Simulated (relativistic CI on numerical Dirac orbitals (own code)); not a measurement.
What each ingredient does to the levels of Rg CXI

Base calculation: Dirac-Coulomb-Breit CI, separate exchange-only KLI orbitals for each configuration, QED by a radiative potential.

Configurations in the expansion: 1s, 2s, 2p, 3s, 3p, 3d, 4s, 4p, 4d, 4f, 5s, 5p, 5d, 5f, 5g, 6s, 6p, 6d. Levels of other configurations are missing.

Variants: (1) QED terms removed; (2) non-relativistic limit. Shifts of the energy above 1s 2S_1/2, in eV, for the lowest level and the first level of each name with at least 55 % of one term (blank where a level changes its place among those of its configuration and J or its character, or is not in the variant):

| Level | Base | Δ(1) | Δ(2) |
| --- | --- | --- | --- |
| 1s 2S_1/2 | 0 | 0 | 0 |
| 2p 2P°_1/2 | 153525 | +472 | -27833 |
| 2s 2S_1/2 | 153876 | +401 | -28180 |
| 2p 2P°_3/2 | 165544 | +483 | -39852 |
| 3p 2P°_1/2 | 185982 | +501 | -37008 |
| 3s 2S_1/2 | 186083 | +480 | -37108 |
| 3d 2D_3/2 | 189556 | +510 | -40582 |
| 3p 2P°_3/2 | 189564 | +503 | -40590 |
| 3d 2D_5/2 | 190324 | +509 | -41350 |
| 4p 2P°_1/2 | 196761 | +507 | -39638 |
| 4s 2S_1/2 | 196802 | +498 | -39678 |
| 4d 2D_3/2 | 198235 | +510 | -41112 |
| 4p 2P°_3/2 | 198238 | +507 | -41115 |
| 4f 2F°_5/2 | 198562 | +511 | -41439 |
| 4d 2D_5/2 | 198563 | +510 | -41440 |
| 4f 2F°_7/2 | 198714 | +511 | -41591 |
| 5p 2P°_1/2 | 201520 | +509 | -40626 |
| 5s 2S_1/2 | 201541 | +505 | -40646 |
| 5d 2D_3/2 | 202259 | +511 | -41364 |
| 5p 2P°_3/2 | 202261 | +509 | -41366 |
| 5f 2F°_5/2 | 202427 | +511 | -41532 |
| 5d 2D_5/2 | 202428 | +510 | -41533 |

Run times: 3 timed runs behind this took 0.22 to 1.6 s of wall time each, on one thread (processor not recorded).
